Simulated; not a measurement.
Dissociation curve of SMILES Cl[Si](Cl)(Cl)O[Si](Cl)(Cl)Cl, singlet. The Si1–Cl9 bond (Si1 also carries Cl, Cl, O; Cl9 carries nothing else) is pulled apart rigidly from the PBE0/def2-TZVP optimised geometry.

Computed with: RKS-PBE = restricted PBE/cc-pVDZ run with an electronic-structure code; UKS-PBE = unnamed code with unrestricted PBE/cc-pVDZ; RKS-B3LYP = restricted B3LYP/cc-pVDZ; UCCSD(T) = unnamed code with CCSD(T) on UHF/cc-pVDZ, frozen core.

Energies relative to the lowest point of each curve near equilibrium, in kcal/mol; the last columns give the difference from UCCSD(T):

```
R / Å  RKS-PBE  UKS-PBE  RKS-B3LYP  UCCSD(T)  RKS-PBE − UCCSD(T)  UKS-PBE − UCCSD(T)  RKS-B3LYP − UCCSD(T)
-----  -------  -------  ---------  --------  ------------------  ------------------  --------------------
1.67      64.0     64.0       63.6      64.9                -0.8                -0.8                  -1.3
1.77      30.1     30.1       29.7      30.0                 0.1                 0.1                  -0.3
1.89       8.7      8.7        8.4       8.2                 0.6                 0.6                   0.3
1.96       2.8      2.8        2.6       2.3                 0.5                 0.5                   0.3
2.02       0.4      0.4        0.3       0.0                 0.4                 0.4                   0.2
2.10       0.0      0.0        0.0       0.0                 0.0                 0.0                   0.0
2.14       0.7      0.7        0.8       1.0                -0.2                -0.2                  -0.2
2.26       5.4      5.4        5.7       6.5                -1.1                -1.1                  -0.8
2.47      18.6     18.6       19.4      21.4                -2.8                -2.8                  -2.1
2.67      32.8     32.8       34.1      37.3                -4.5                -4.5                  -3.2
2.98      53.3     53.3       55.5      61.0                -7.7                -7.7                  -5.5
3.31      70.8     70.8       74.1      81.6               -10.8               -10.8                  -7.5
3.75      87.3     86.2       92.3      96.2                -8.8               -10.0                  -3.9
4.29      99.8     94.6      106.7     100.4                -0.5                -5.8                   6.3
4.93     107.6     98.7      116.3     101.2                 6.4                -2.5                  15.1
5.88     112.3    100.7      122.6     101.4                10.9                -0.6                  21.2
```

RKS-PBE is furthest from UCCSD(T) at 5.88 (10.9 kcal/mol, above); its mean absolute difference over the points is 3.5 kcal/mol.

UKS-PBE is furthest from UCCSD(T) at 3.31 (-10.8 kcal/mol, below); its mean absolute difference over the points is 3.0 kcal/mol.

RKS-B3LYP is furthest from UCCSD(T) at 5.88 (21.2 kcal/mol, above); its mean absolute difference over the points is 4.2 kcal/mol.

The restricted form behind RKS-PBE, RKS-B3LYP keeps the bonding electrons paired and can't separate into open-shell fragments. The unrestricted determinant behind UKS-PBE is spin-contaminated at 3.75 to 5.88 Å (<S²> up to 0.8, against 0.00 for a pure singlet). The unrestricted determinant behind UCCSD(T) is spin-contaminated at 2.98 to 5.88 Å (<S²> up to 1.0, against 0.00 for a pure singlet).
